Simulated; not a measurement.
Results of a calculation; reference values are marked as such.
The mean radii <r> (bohr) of the occupied orbitals of an atom or ion are listed with their occupations. Code: a radial shooting solver on a logarithmic mesh with Libxc functionals. Model: scalar-relativistic Kohn-Sham, RPBE, spin-polarised, spherical densities, finite nucleus; Fermi nuclear charge, rms radius of each element as measured or else 0.836 A^(1/3) + 0.57 fm.

| orbital | occ. | <r> |
|---|---|---|
| 1s up | 1 | 0.01410 |
| 1s down | 1 | 0.01410 |
| 2s up | 1 | 0.05922 |
| 2s down | 1 | 0.05922 |
| 2p up | 3 | 0.05485 |
| 2p down | 3 | 0.05485 |
| 3s up | 1 | 0.1526 |
| 3s down | 1 | 0.1526 |
| 3p up | 3 | 0.1563 |
| 3p down | 3 | 0.1563 |
| 3d up | 5 | 0.1420 |
| 3d down | 5 | 0.1420 |
| 4s up | 1 | 0.3304 |
| 4s down | 1 | 0.3304 |
| 4p up | 3 | 0.3542 |
| 4p down | 3 | 0.3540 |
| 4d up | 5 | 0.3666 |
| 4d down | 5 | 0.3663 |
| 4f up | 7 | 0.3615 |
| 4f down | 7 | 0.3607 |
| 5s up | 1 | 0.6591 |
| 5s down | 1 | 0.6576 |
| 5p up | 3 | 0.7179 |
| 5p down | 1 | 0.7177 |
| 5d up | 1 | 0.7849 |

Name the element and its charge. Open shells, if any, are filled with parallel spins first.

Answer. Z = 90, thorium, charge +23: Th23+ in [Kr] 4d10 4f14 5s2 5p4 5d1. The 1s radius gives Z: for a bare nucleus <r> = (2 gamma + 1)/(2Z) with gamma = sqrt(1 - (Z/c)^2), 0.01393 bohr for Z = 90, and screening makes it slightly larger (0.01410 here). The occupations add up to 67, and the charge is Z minus that.

Cost: the run behind this took 0.2 s (wall time) on one thread (processor not recorded).
